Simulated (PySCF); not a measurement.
## Cm⁸¹⁺: ionisation energy

Cm⁸¹⁺ [Ne] 3s2 3p3 [3p1/2^2 3p3/2^1, M_J = 3/2] → Cm⁸²⁺ [Ne] 3s2 3p2 [3p1/2^2, M_J = 0], as a difference of total energies. Calculation: PySCF 2.14, in an even-tempered Gaussian basis (17 s from 34 bohr⁻², ratio 2.4; 15 p from 44 bohr⁻², ratio 2.4; 4 d from 150 bohr⁻², ratio 2.6; 4 f from 220 bohr⁻², ratio 2.6); the two-component X2C-1e Hamiltonian. Correlated levels: 1s2 frozen; the 50 highest virtual spinors dropped. "Screened" scales the spin-orbit matrix elements by Boettger's factors to mimic the two-electron term; Breit and QED terms are absent.

| method | ionisation energy (eV) |
| --- | --- |
| GHF (spin-free) | 11648.7 |
| GMP2 (spin-free) | 11649.4 |
| GHF (screened spin-orbit) | 11278.1 |
| GMP2 (screened spin-orbit) | 11278.9 |

Breit and QED terms and the two-electron picture change are absent.

The spin-free rows relax to the high-spin LS determinant and lack the spin-orbit shift.

The labels give the starting determinants; with spin-orbit coupling the two ends relaxed to ⟨J²⟩ = 3.75, ⟨L²⟩ = 2.72, ⟨S²⟩ = 1.52 and ⟨J²⟩ = 0.00, ⟨L²⟩ = 1.39, ⟨S²⟩ = 1.39.

For comparison: 11270 ± 160 eV (theoretical estimate listed by NIST; NIST Atomic Spectra Database, ionization energies).
